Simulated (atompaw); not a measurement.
# Si PAW (atompaw): all-electron and pseudo phase curves

- Element: Si (Z = 14)
- Generator: atompaw 4.2.0.5
- Type: PAW
- Functional: PBEsol
- Relativity: scalar-relativistic
- Frozen core: [Ne]
- Valence charge: 4
- Reference configuration: 3s2 3p1.5 (charge +0.5)
- Partial waves: 3s (bound): rc 1.95 bohr; 3s channel at 0.1 Ry: rc 1.95 bohr; 3p (bound): rc 1.95 bohr; 3p channel at 1.75 Ry: rc 1.95 bohr; 3d channel at 0.25 Ry: rc 1.95 bohr
- Local potential: bessel scheme, radius 1.75 bohr
- Core correction: smooth core density matched at 1.85 bohr
- Augmentation charge: besselshape compensation charge, radius 1.65 bohr; PAW radius 1.95 bohr; waves and projectors: custom polynom vanderbiltortho

The phase is arctan(r·u′/u) with u = r·R(r), unwrapped; energies in Ry, scanned from -3 to 5 Ry. A pole is an energy at which the radial function vanishes at the test radius. The pseudo phase is shifted by a multiple of π to meet the all-electron one at the reference energy, and phase errors are pseudo minus all-electron; the curves can meet again beyond the range given. Levels narrower than the energy grid can be missing from the lists of poles.

Task: For each channel, where are the poles, and over which energies does the pseudopotential scatter like the atom?

Result:

```
channel  radius (bohr)  reference energy (Ry)  poles, all-electron  poles, pseudo  unbroken range about the reference energy with phases within 0.05 rad  phase error 1 Ry above the reference energy (rad)
      s           1.96                  -1.08                 1.96           1.95                                                        the whole range                                             +0.000
      p           1.96                  -0.56                 2.92           2.91                                                        the whole range                                             -0.000
      d           1.96                   0.25                 3.47           3.83                                                              below 4.3                                             +0.017
```

Phases in the s channel:

| E (Ry) | all-electron | pseudo |
| --- | --- | --- |
| -3.00 | 1.088 | 1.087 |
| -2.52 | 0.974 | 0.973 |
| -2.04 | 0.769 | 0.769 |
| -1.56 | 0.357 | 0.357 |
| -1.08 | -0.342 | -0.342 |
| -0.60 | -0.913 | -0.913 |
| -0.12 | -1.201 | -1.201 |
| 0.36 | -1.353 | -1.353 |
| 0.84 | -1.446 | -1.446 |
| 1.32 | -1.509 | -1.509 |
| 1.80 | -1.557 | -1.557 |
| 2.28 | -1.596 | -1.597 |
| 2.76 | -1.630 | -1.632 |
| 3.24 | -1.662 | -1.666 |
| 3.72 | -1.694 | -1.701 |
| 4.20 | -1.728 | -1.741 |
| 4.68 | -1.766 | -1.791 |

Cost: the atompaw run behind this took 0.45 s of wall time on one thread (processor not recorded).
